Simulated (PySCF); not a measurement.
**Cost of excited-state runs on `C1=CC=CB1`, C4H5B**

Molfile (atoms numbered from 1):
```
C4H5B
     RDKit          3D

 10 10  0  0  0  0  0  0  0  0999 V2000
   -0.1306    1.1780    0.4769 B   0  0  0  0  0  0  0  0  0  0  0  0
   -1.2732    0.2287   -0.0536 C   0  0  0  0  0  0  0  0  0  0  0  0
   -0.6606   -0.8864   -0.4632 C   0  0  0  0  0  0  0  0  0  0  0  0
    0.8330   -0.8093   -0.2650 C   0  0  0  0  0  0  0  0  0  0  0  0
    1.2009    0.3567    0.2752 C   0  0  0  0  0  0  0  0  0  0  0  0
   -0.2479    2.2761    0.9314 H   0  0  0  0  0  0  0  0  0  0  0  0
   -2.3432    0.3799   -0.1070 H   0  0  0  0  0  0  0  0  0  0  0  0
   -1.1352   -1.7648   -0.8907 H   0  0  0  0  0  0  0  0  0  0  0  0
    1.4892   -1.6290   -0.5427 H   0  0  0  0  0  0  0  0  0  0  0  0
    2.2268    0.6167    0.4998 H   0  0  0  0  0  0  0  0  0  0  0  0
  1  2  1  0
  2  3  2  0
  3  4  1  0
  4  5  2  0
  5  1  1  0
  1  6  1  0
  2  7  1  0
  3  8  1  0
  4  9  1  0
  5 10  1  0
M  END
```

PySCF with density fitting, on 1 thread of an Arm Neoverse V2, shared host. Command: `OMP_NUM_THREADS=1 python excited_run.py task.json out`

(1) How long does each of these runs take, and how much memory?
- first hyperpolarisability, CAM-B3LYP/def2-TZVPD; writes grids
- excited states, CAM-B3LYP/def2-TZVPD; Tamm-Dancoff; spin-orbit couplings; 6 states; 5 triplets; quadratic response for 4 states; writes grids
- excited states, CAM-B3LYP/def2-TZVPD; two-photon moments; 8 states; quadratic response for 6 states; 0 triplets

## Answers

(1) 
| run | level | basis functions | wall time | peak memory (GiB) |
| --- | --- | --- | --- | --- |
| first hyperpolarisability | CAM-B3LYP/def2-TZVPD | 230 | 21 s | 0.8 |
| excited states | CAM-B3LYP/def2-TZVPD | 230 | 24 s | 0.8 |
| excited states | CAM-B3LYP/def2-TZVPD | 230 | 26 s | 0.8 |

Times from a shared host are rough.
